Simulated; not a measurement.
Values are calculated unless marked as measured or tabulated.
Initial-state core-level shifts of the californium ion Cf+ when its valence configuration changes from [Rn] 5f10 7s1. Code: a radial shooting solver on a logarithmic mesh with Libxc functionals. Model: scalar-relativistic Kohn-Sham, BLYP, spin-polarised, spherical densities, point nucleus; open shells are filled with parallel spins first (spin-orbit coupling, left out, can overturn this in heavy ions). Shifts are changes of the shell-averaged eigenvalues in eV (positive: less bound).

valence               1s       3s       5d       6p
5f8 7s1 7p2      -16.204  -17.393  -16.369  -11.150
5f9 7p2           -9.346   -9.849   -9.472   -7.099
5f9.5 7s1.5       -3.018   -3.272   -3.106   -2.037
5f10 7p1          -1.659   -1.628   -1.648   -1.664
5f9 7s2           -6.257   -6.797   -6.411   -4.134
5f9 6d1 7s1       -4.854   -5.374   -4.945   -2.682
5f9.5 7s1 7p0.5   -3.793   -4.038   -3.876   -2.786
5f7.5 7s1 7p2.5  -20.616  -22.180  -20.740  -13.917
5f8.5 7s1 7p1.5  -11.920  -12.763  -12.090   -8.371

Timing: 10 timed runs behind this took 0.4 to 0.5 s of wall time each (median 0.42 s), on one thread (processor not recorded).
